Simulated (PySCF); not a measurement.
One formula, C2H10O2Si2, several structures.

PySCF, CAM-B3LYP/def2-SVPD, density fitting, gas phase; each molecule at its own GFN2-xTB geometry, one conformer. Singlet excitations by full TDDFT with frozen cores and triplets by Tamm–Dancoff TDDFT. 

Torsions of the conformers computed, which needn't be the lowest (atom-mapped SMILES):
- `[OH:1][CH2:2][CH2:3][SiH2:4][O:5][SiH3:6]`: O1–C2–C3–Si4 40°, C2–C3–Si4–O5 163°, H–O1–C2–C3 -175°
- `[CH3:1][O:2][SiH2:3][O:4][SiH2:5][CH3:6]`: C1–O2–Si3–O4 179°, O2–Si3–O4–Si5 3°, Si3–O4–Si5–C6 54°
- `[CH3:1][CH2:2][Si@@H:3]([OH:4])[O:5][SiH3:6]`: C1–C2–Si3–O4 64°, C2–Si3–O5–Si6 58°, H–O4–Si3–C2 162°
- `[CH3:1][O:2][CH2:3][SiH2:4][O:5][SiH3:6]`: C1–O2–C3–Si4 179°, O2–C3–Si4–O5 -58°, C3–Si4–O5–Si6 33°
- `[CH3:1][SiH2:2][O:3][CH2:4][O:5][SiH3:6]`: C1–Si2–O3–C4 62°, Si2–O3–C4–O5 -68°, O3–C4–O5–Si6 -63°
- `[SiH3:1][CH2:2][O:3][CH2:4][O:5][SiH3:6]`: Si1–C2–O3–C4 175°, C2–O3–C4–O5 -67°, O3–C4–O5–Si6 178°
- `[CH3:1][SiH2:2][O:3][Si@H:4]([CH3:5])[OH:6]`: C1–Si2–O3–Si4 168°, Si2–O3–Si4–C5 -14°, H–O6–Si4–O3 -42°
- `[CH3:1][O:2][CH2:3][Si@H:4]([OH:5])[SiH3:6]`: C1–O2–C3–Si4 179°, O2–C3–Si4–O5 53°, H–O5–Si4–C3 -34°
- `[CH3:1][O:2][Si@H:3]([CH3:4])[O:5][SiH3:6]`: C1–O2–Si3–C4 167°, O2–Si3–O5–Si6 65°
- `[CH3:1][O:2][CH2:3][SiH2:4][SiH2:5][OH:6]`: C1–O2–C3–Si4 180°, O2–C3–Si4–Si5 42°, C3–Si4–Si5–O6 -45°, H–O6–Si5–Si4 28°
- `[CH3:1][CH:2]([O:3][SiH3:4])[O:5][SiH3:6]`: C1–C2–O3–Si4 -62°, C1–C2–O5–Si6 -175°
- `[CH3:1][O:2][SiH2:3][SiH2:4][O:5][CH3:6]`: C1–O2–Si3–Si4 -56°, O2–Si3–Si4–O5 -174°, Si3–Si4–O5–C6 -178°

Reference: `OCC[SiH2]O[SiH3]`, with HOMO energy -9.23 eV, LUMO energy 0.93 eV, lowest singlet excitation 6.94 eV, lowest triplet excitation 6.65 eV, mean polarisability 83.2 au and dipole moment 2.32 D.

Changes against it:

```
          molecule  Δ electronic energy (kcal/mol)  Δ HOMO energy (eV)  Δ LUMO energy (eV)  Δ lowest singlet excitation (eV)  Δ lowest triplet excitation (eV)  Δ mean polarisability (au)  Δ dipole moment (D)
  C[SiH2]OCO[SiH3]                            +7.5               -0.53               +0.12                             +0.58                             +0.53                        -1.2                -1.88
  [SiH3]COCO[SiH3]                           +46.2               -0.29               -0.01                             +0.24                             +0.21                        +4.0                -0.71
C[SiH2]O[Si@H](C)O                           -53.8               -0.35                0.00                             +0.71                             +0.75                        -2.4                -1.26
COC[Si@H](O)[SiH3]                           +34.1               +0.15               -0.17                             -0.50                             -0.85                        +6.3                +0.17
CO[Si@H](C)O[SiH3]                           -31.4               -0.25               +0.01                             +0.55                             +0.52                        -2.7                -1.79
  COC[SiH2][SiH2]O                           +33.9               +0.02               -0.34                             -0.48                             -0.87                        +5.7                +0.72
CC(O[SiH3])O[SiH3]                           +12.7               -0.43               +0.04                             +0.52                             +0.50                        -0.9                -1.89
  CO[SiH2][SiH2]OC                           +23.7               +0.28               -0.61                             -1.07                             -1.39                        +3.0                -0.54
```

Rows whose labels were lost:

```json
{"row": "P", "Δ electronic energy (kcal/mol)": "-41.0", "Δ HOMO energy (eV)": "-0.12", "Δ LUMO energy (eV)": "-0.09", "Δ lowest singlet excitation (eV)": "+0.38", "Δ lowest triplet excitation (eV)": "+0.39", "Δ mean polarisability (au)": "-2.5", "Δ dipole moment (D)": "-1.63"}
{"row": "Q", "Δ electronic energy (kcal/mol)": "+12.2", "Δ HOMO energy (eV)": "+0.08", "Δ LUMO energy (eV)": "+0.13", "Δ lowest singlet excitation (eV)": "+0.20", "Δ lowest triplet excitation (eV)": "+0.23", "Δ mean polarisability (au)": "+0.1", "Δ dipole moment (D)": "-0.46"}
{"row": "R", "Δ electronic energy (kcal/mol)": "-30.0", "Δ HOMO energy (eV)": "-0.24", "Δ LUMO energy (eV)": "+0.19", "Δ lowest singlet excitation (eV)": "+0.43", "Δ lowest triplet excitation (eV)": "+0.41", "Δ mean polarisability (au)": "-2.4", "Δ dipole moment (D)": "-0.74"}
```

Question: Which row belongs to which of `CO[SiH2]O[SiH2]C`, `CC[Si@@H](O)O[SiH3]` and `COC[SiH2]O[SiH3]`?

Answer: P = `CC[Si@@H](O)O[SiH3]`, Q = `COC[SiH2]O[SiH3]` and R = `CO[SiH2]O[SiH2]C`. P and Q are told apart most clearly by the electronic energy (-41.0 against +12.2 kcal/mol); P and R are told apart most clearly by the electronic energy (-41.0 against -30.0 kcal/mol); Q and R are told apart most clearly by the electronic energy (+12.2 against -30.0 kcal/mol); P comes close to the labelled row of `CO[Si@H](C)O[SiH3]` in every column.

Question: Which row has the smallest HOMO–LUMO gap and which the largest, and does the HOMO or the LUMO shift more there?

Answer: Smallest, counted from the reference: `CO[SiH2][SiH2]OC`, -0.89 eV (HOMO +0.28, LUMO -0.61), the larger shift being that of the LUMO. Largest: `C[SiH2]OCO[SiH3]`, +0.65 eV (HOMO -0.53, LUMO +0.12), the larger shift being that of the HOMO.

Question: Fit a straight line for the change of the lowest singlet excitation against that of the lowest triplet excitation over the labelled rows, and test it on P, Q and R.

Answer: Over the 8 labelled rows the slope is 0.797 eV/eV, the intercept +0.13 eV, r = 1.00 and the standard error 0.061 eV. P: predicted +0.44, computed +0.38 eV; Q: predicted +0.31, computed +0.20 eV; R: predicted +0.46, computed +0.43 eV. The mean miss is 0.066 eV, against 0.27 eV for guessing the labelled rows' mean: the line carries over to these rows.

Cost: 12 timed runs behind this (TDDFT CAM-B3LYP/def2-SVPD; inputs of 16 atoms) took 49 to 77 s of wall time each (median 58 s), on one thread of various Arm Neoverse and Intel Xeon processors. The hosts were shared with other jobs, which can slow a run.
